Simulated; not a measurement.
Fr VI, 82 electrons, occupied as [Hg] 6p2.

Calculated with a radial shooting solver on a logarithmic mesh with Libxc functionals: non-relativistic Kohn-Sham, TPSS, spin-polarised, spherical densities, point nucleus; open shells are filled with parallel spins first (spin-orbit coupling, left out, can overturn this in heavy ions); meta-GGA in the generalised Kohn-Sham scheme; relativity is left out, which matters for an element this heavy.

Energy parts (Ry):
part                        energy
total                  -44947.5862
kinetic                 44938.1742
electron-nucleus      -106444.1192
Hartree                 17350.5702
exchange-correlation     -792.2114

Orbitals (lengths in bohr, moments of r in powers of bohr; r(90%) holds 90 % of the orbital's charge):
orbital  occ.  eigenvalue (Ry)      <r^2>  r(90%)   <1/r>
1s up       1        -6578.274  0.0004037  0.0309   86.46
1s down     1        -6578.269  0.0004037  0.0309   86.46
2s up       1        -1128.385   0.006230   0.112   20.45
2s down     1        -1128.383   0.006230   0.112   20.45
2p up       3        -1089.119   0.004584  0.0992   20.48
2p down     3        -1089.116   0.004584  0.0992   20.48
3s up       1        -280.1331    0.03789   0.266   8.006
3s down     1        -280.1307    0.03789   0.266   8.006
3p up       3        -261.2341    0.03470   0.258   7.964
3p down     3        -261.2308    0.03470   0.258   7.964
3d up       5        -226.0690    0.02643   0.232   7.906
3d down     5        -226.0656    0.02643   0.232   7.906
4s up       1        -69.87469     0.1743   0.561   3.577
4s down     1        -69.87073     0.1743   0.561   3.577
4p up       3        -61.34484     0.1764   0.569   3.495
4p down     3        -61.34014     0.1764   0.569   3.495
4d up       5        -45.55770     0.1787   0.583   3.332
4d down     5        -45.55215     0.1787   0.583   3.333
4f up       7        -23.94100     0.1786   0.607   3.064
4f down     7        -23.93450     0.1786   0.607   3.064
5s up       1        -16.92332     0.7860    1.19   1.598
5s down     1        -16.90776     0.7857    1.18   1.598
5p up       3        -13.81843     0.8757    1.26   1.505
5p down     3        -13.80211     0.8741    1.26   1.505
5d up       5         -8.53068      1.168    1.48   1.291
5d down     5         -8.50438      1.156    1.47   1.295
5f up       0         -3.12138      3.077    2.52  0.7949
5f down     0         -3.02481      2.990    2.49  0.8107
6s up       1         -5.15518      3.725    2.57  0.6985
6s down     1         -4.98407      3.714    2.57  0.7036
6p up       2         -4.26323      4.476    2.82  0.6345
6p down     0         -4.09132      4.529    2.85  0.6335
6d up       0         -2.87925      6.900    3.54  0.5131
6d down     0         -2.74540      7.187    3.61  0.4991
7s up       0         -2.34758      13.42    4.81  0.3696
7s down     0         -2.28900      13.47    4.83  0.3705

The highest occupied level is 6p up at -58.004 eV. The spin density at the nucleus is -1.313 e/bohr^3 (1s -0.081, 2s 0.049, 3s 0.081, 4s 0.079, 5s 0.261, 6s -1.702). Virial ratio -V/T = 2.00021.

The run behind this needed 0.33 s on one thread of Arm Neoverse N1. The host was shared with other jobs.
